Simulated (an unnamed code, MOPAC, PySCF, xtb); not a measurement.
Noncovalent pair: GeH3I (SMILES [GeH3][I]) (first 5 atoms) with CH4 (SMILES C); geometry from B3LYP-D3(BJ)/def2-TZVP, rigid monomers moved along the line of their centres of mass till Ge1···C6 is 5.31 Å.
(charge 0, multiplicity 1):
```xyz
10

Ge    -0.9660     1.1365     0.7584
I      0.2171    -0.9970     0.0510
H      0.0675     2.0284     1.4540
H     -1.5092     1.7979    -0.5139
H     -2.0998     0.7416     1.7102
C      0.2165     0.0341     5.8191
H      0.5965    -0.5550     4.9858
H      0.5955    -0.3740     6.7549
H      0.5458     1.0673     5.7162
H     -0.8722    -0.0026     5.8232
```

Monomers are frozen at their geometry in the pair; levels with a basis set take the counterpoise correction. Rows marked so take none.

Frozen-core correlation. Filled d and f shells under p-block atoms count as core. Rows in STO-3G carry no dispersion term and start afresh at each structure; the Pople sets are all-electron and without relativity. The state reached by AM1 isn't checked.

Codes used: unnamed code; MOPAC for AM1 (differences of heats of formation); PySCF for STO-3G rows, the dispersion terms; xtb for the GFN methods. Values without a source in brackets are computed. In def2 rows elements past Kr take small-core potentials, without spin–orbit coupling.

```json
[
 {"level": "AM1", "interaction energy (kcal/mol)": "-0.02"},
 {"level": "GFN1-xTB", "interaction energy (kcal/mol)": "-0.60"},
 {"level": "HF/STO-3G (no counterpoise)", "interaction energy (kcal/mol)": "-0.03"},
 {"level": "HF/def2-TZVPPD", "interaction energy (kcal/mol)": "-0.03"},
 {"level": "PBE-D3(BJ)/def2-TZVPPD", "interaction energy (kcal/mol)": "-0.40"},
 {"level": "PBE0-D4/def2-TZVPPD", "interaction energy (kcal/mol)": "-0.37"},
 {"level": "wB97X-V/def2-TZVPPD", "interaction energy (kcal/mol)": "-0.29"},
 {"level": "wB97M-V/def2-TZVPPD", "interaction energy (kcal/mol)": "-0.31"},
 {"level": "SCS-MP2/def2-SVPD", "interaction energy (kcal/mol)": "…"}
]
```

Q: Complete the blanks.

A: 
- SCS-MP2/def2-SVPD, interaction energy (kcal/mol): -0.22
